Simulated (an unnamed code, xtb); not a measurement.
Relative energy of two structures of C2H6NaSi+

Structure X: a singlet given by its coordinates. Structure Y: a singlet given by its coordinates. Both are isolated ions in the gas phase, relaxed with B3LYP-D3(BJ)/6-311G**.

X (Å):

```xyz
10

C     0.9135   -2.2497    0.1083
C     2.0813   -2.5987   -0.4565
Na    0.9150    0.0889   -1.2284
Si    0.7603   -1.1576    1.6417
H     0.0031   -2.6837   -0.3094
H     2.1315   -3.2719   -1.3080
H     3.0371   -2.2671   -0.0568
H     0.4035    0.2086    1.1009
H    -0.3394   -1.5906    2.5220
H     2.0744   -1.0333    2.3045
```

Close contacts (Å): C1–C2 1.34, C1–Na3 2.69, C1–Si4 1.89, Na3–Si4 3.13, C1–H5 1.09, C2–H6 1.09, C2–H7 1.09, Na3–H8 2.39, Si4–H8 1.51, Si4–H9 1.47, Si4–H10 1.48.

Y (Å):

```yaml
atoms:
  - { symbol: C, position_ang: [-1.2795, 1.0752, 1.5736] }
  - { symbol: C, position_ang: [-1.4130, -1.8730, 1.1966] }
  - { symbol: Na, position_ang: [-0.9216, -0.9294, 5.4011] }
  - { symbol: Si, position_ang: [-1.2280, -0.5477, 2.5065] }
  - { symbol: H, position_ang: [-0.7585, 1.0198, 0.6123] }
  - { symbol: H, position_ang: [-2.3362, 1.2760, 1.3366] }
  - { symbol: H, position_ang: [-0.9077, 1.9275, 2.1438] }
  - { symbol: H, position_ang: [-2.1175, -1.5853, 0.4094] }
  - { symbol: H, position_ang: [-0.4328, -1.9775, 0.7051] }
  - { symbol: H, position_ang: [-1.6837, -2.8531, 1.5911] }
```

Close contacts (Å): C1–Si4 1.87, C2–Si4 1.87, Na3–Si4 2.94, C1–H5 1.09, C1–H6 1.10, C1–H7 1.09, C2–H8 1.09, C2–H9 1.10, C2–H10 1.09.

Energies in hartree; the thermal terms are from B3LYP-D3(BJ)/6-311G** harmonic frequencies (ideal gas, rigid rotor, one conformer each, 298.15 K, 1 atm) and include the zero-point energy:

|  | X | Y |
| --- | --- | --- |
| E, CCSD(T)/def2-SVP | −530.053398 | −530.050713 |
| E, MP2/def2-SVP | −529.992366 | −529.990945 |
| E, MP2/def2-TZVPP | −530.484907 | −530.486059 |
| zero-point energy | 0.067813 | 0.072289 |
| H(298 K) − E | 0.075549 | 0.080845 |
| G(298 K) − E | 0.037173 | 0.040401 |

Problem. Correct the CCSD(T) difference for the basis set by the MP2 change, then work out ΔE, ΔE₀, ΔH and ΔG for X → Y in kJ/mol (1 Eh = 2625.50 kJ/mol) and the equilibrium ratio [Y]/[X].

Solution. 1. Differences Y − X: CCSD(T) +0.002685, MP2 in the small set +0.001421, MP2 in the large set −0.001152 Eh.
2. ΔE = +0.002685 + (−0.001152 − (+0.001421)) = +0.000112 Eh = +0.29 kJ/mol.
3. ΔE₀ = ΔE + ΔZPE = +0.000112 + (+0.004476) Eh = +12.05 kJ/mol.
4. ΔH = ΔE + (+0.005296) Eh = +14.20 kJ/mol.
5. ΔG = ΔE + (+0.003228) Eh = +8.77 kJ/mol, so ΔS = (ΔH − ΔG)/T = +18.2 J/(mol K).
6. kT = 0.9442 mEh, so K = [Y]/[X] = exp(−ΔG/kT) = exp(−3.54) ≈ 0.029.

Structure X is favoured at this temperature. An error of 4 kJ/mol in ΔG would change K by a factor of 5. Mirror images and further conformers aren't counted.

Other levels gave ΔE = −11.1 (B3LYP-D3(BJ)/6-311G**); +4.3 (HF/def2-SVP); +3.7 (MP2/def2-SVP); +7.1 (CCSD(T)/def2-SVP) kJ/mol. The correlated steps freeze 8 core orbitals; the last core shell of Na is correlated, in a basis made for valence electrons. Programs: unnamed code.

The unnamed code was a development build.
